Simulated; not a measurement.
`CB(F)C[SiH3]` + PH₃ → `CB(P)C[SiH3]` + H–F at 298.15 K and 1 bar (ligand exchange at a B–F bond).

Gas-phase electronic energies from the program, PBE0-D4/def2-TZVP geometries. CCSD(T)/CBS adds triple-zeta CCSD(T) − MP2 to the extrapolated MP2 energy (def2 sets, frozen cores). This one scheme is used for every species. Each species was taken in one conformer, which may not be the lowest.

| species | CCSD(T)/CBS energy (Eh) | H − E (kJ/mol) | S (J/(mol·K)) |
| --- | --- | --- | --- |
| `CB(F)C[SiH3]` | -494.66719 | 273.7 | 367.0 |
| PH₃ | -342.72256 | 73.1 | 210.2 |
| `CB(P)C[SiH3]` | -736.94794 | 316.6 | 394.2 |
| H–F | -100.39570 | 33.5 | 173.6 |

H − E and S are ideal-gas, rigid-rotor, harmonic terms from PBE0-D4/def2-TZVP, for one conformer and one mirror image of each species. 1 Eh = 2625.50 kJ/mol, R = 8.31446 J/(mol·K).

Q: By hand: ΔE, ΔH, ΔS and ΔG.

A: ΔE = (-736.94794) + (-100.39570) − (-494.66719) − (-342.72256) = 0.04611 Eh = 121.1 kJ/mol. Δ(H − E) = 316.6 + 33.5 − 273.7 − 73.1 = 3.3, so ΔH = 124.4 kJ/mol. ΔS = 394.2 + 173.6 − 367.0 − 210.2 = -9.4 J/(mol·K). ΔG = 124.4 − 298.15 × (-9.4)/1000 = 127.2 kJ/mol.

Q: By hand: the equilibrium constant, and the temperature at which ΔG would vanish if ΔH and ΔS stayed fixed.

A: log₁₀ K = −ΔG/(RT ln 10) = -22.3. ΔH and −TΔS have one sign here, so there is no such temperature.

The number of gas molecules stays the same, so ΔS is small and ΔH decides. A doubt of 5 kJ/mol in ΔE shifts log₁₀ K by 0.9 here. Other conformers and mirror images would add mixing entropy, several J/(mol·K) or more a flexible species. Modes under 60 cm⁻¹, often nearly free rotors, make the harmonic entropy too high. These are equilibria of isolated gas molecules and say nothing of rates. Largest T1 diagnostic: 0.013 (customary marks: 0.02 for closed shells, 0.045 for open ones).

ΔS is within the doubt of such terms, so its sign, and with it that verdict, could turn.

Wall times of runs on species here (2 to 15 atoms): PBE0-D4/def2-TZVP relaxation (4 runs), 0.76 to 55 s each; PBE0-D4/def2-TZVP vibrational analysis (4 runs), 1.2 s to 4.5 min each. They ran on 2 to 4 threads of Arm Neoverse V2 or Intel Xeon 6975P-C (where recorded). Some hosts were shared with other jobs. The program was a development build.
